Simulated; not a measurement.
Energy profile

The step: CH₁₁N₂Si₃ ([CH3][Si]([NH][SiH3])[NH][SiH3]) + H₂O → CH₈NOSi₂ ([CH3][Si]([OH])[NH][SiH3]) + SiNH₅ ([NH2][SiH3]); bonds formed: Si1–O8, N2–H7; bonds broken: Si1–N2, H7–O8 (atoms numbered as in the saddle structure below).

```json
{"atom": "Si1", "x (Å)": "0.0256", "y (Å)": "-1.1376", "z (Å)": "0.0624"}
{"atom": "N2", "x (Å)": "0.7071", "y (Å)": "-0.1543", "z (Å)": "-1.4016"}
{"atom": "Si3", "x (Å)": "0.0429", "y (Å)": "1.4505", "z (Å)": "-1.7212"}
{"atom": "N4", "x (Å)": "-0.5466", "y (Å)": "0.0526", "z (Å)": "1.1795"}
{"atom": "Si5", "x (Å)": "0.3548", "y (Å)": "0.8885", "z (Å)": "2.4061"}
{"atom": "C6", "x (Å)": "-1.5889", "y (Å)": "-1.8364", "z (Å)": "-0.6739"}
{"atom": "H7", "x (Å)": "1.6823", "y (Å)": "-0.1886", "z (Å)": "-0.6296"}
{"atom": "O8", "x (Å)": "1.9235", "y (Å)": "-0.4966", "z (Å)": "0.5646"}
{"atom": "H9", "x (Å)": "0.8367", "y (Å)": "-0.7123", "z (Å)": "-2.2379"}
{"atom": "H10", "x (Å)": "-1.4401", "y (Å)": "1.4373", "z (Å)": "-1.6690"}
{"atom": "H11", "x (Å)": "0.5852", "y (Å)": "2.4038", "z (Å)": "-0.7300"}
{"atom": "H12", "x (Å)": "0.4705", "y (Å)": "1.8411", "z (Å)": "-3.0904"}
{"atom": "H13", "x (Å)": "-1.5498", "y (Å)": "0.1301", "z (Å)": "1.2618"}
{"atom": "H14", "x (Å)": "-0.6771", "y (Å)": "1.5602", "z (Å)": "3.2508"}
{"atom": "H15", "x (Å)": "1.2465", "y (Å)": "1.9472", "z (Å)": "1.8700"}
{"atom": "H16", "x (Å)": "1.1393", "y (Å)": "-0.0129", "z (Å)": "3.2877"}
{"atom": "H17", "x (Å)": "-2.2468", "y (Å)": "-1.0358", "z (Å)": "-1.0340"}
{"atom": "H18", "x (Å)": "-1.3806", "y (Å)": "-2.5115", "z (Å)": "-1.5076"}
{"atom": "H19", "x (Å)": "-2.1250", "y (Å)": "-2.4110", "z (Å)": "0.0860"}
{"atom": "H20", "x (Å)": "2.5403", "y (Å)": "-1.2142", "z (Å)": "0.7260"}
```

Electronic energies by CCSD(T) at an estimated basis limit (MP2 extrapolated from triple and quadruple zeta, plus CCSD(T) − MP2 in triple zeta), on PBE0-D4/def2-TZVP structures; CH13N2OSi3, doublet; no counterpoise correction; spin–orbit coupling, which lowers free halogen atoms and radicals such as OH and SH, is left out. Program: an electronic-structure code. Basis: def2-TZVPP and def2-QZVPP. Cores are frozen in the correlated methods; orbitals are unrestricted. Extrapolation: Hartree–Fock as exp(−7.88 √X), correlation as X^−2.97.

Give the profile in eV, counted from the separated reactants. (An estimate is asked for; the value comes from the calculation.)

The calculation gives:
```tsv
point	eV
separated: CH11N2Si3 (linked as [CH3][Si]([NH][SiH3])[NH][SiH3]; Si1, N2, Si3, N4, Si5, C6, H9, H10, H11, H12, H13, H14, H15, H16, H17, H18, H19; doublet) + H2O (H7, O8, H20; singlet)	0.000
start structure	-0.129
saddle	0.732
end structure	-0.507
separated: CH8NOSi2 (linked as [CH3][Si]([OH])[NH][SiH3]; Si1, N4, Si5, C6, O8, H13, H14, H15, H16, H17, H18, H19, H20; doublet) + SiNH5 (linked as [NH2][SiH3]; N2, Si3, H7, H9, H10, H11, H12; singlet)	-0.275
```

No T1 diagnostic of these runs exceeds 0.014. ⟨S²⟩ of the unrestricted Hartree–Fock references: 0.75 to 0.76 (a pure state has 0.75).

The step is the kind of ligand exchange by which a precursor binds to a hydroxyl group, or is hydrolysed, in atomic layer deposition of oxides. Here a small cluster stands in for the surface site.

For scale, one of the runs: CCSD(T)/def2-TZVPP, 432 basis functions, launched by `dft run in.yaml --threads 4 --pin off --events-out ev --progress --plain --max-ram 46080MiB --backend cuda --devices 0, --max-vram 37GiB`. Time: 2.4 min of wall clock on 4 CPU threads of an AMD EPYC 7R13 and a share of one NVIDIA H100; the host was shared. Peak host memory: 2.1 GiB.
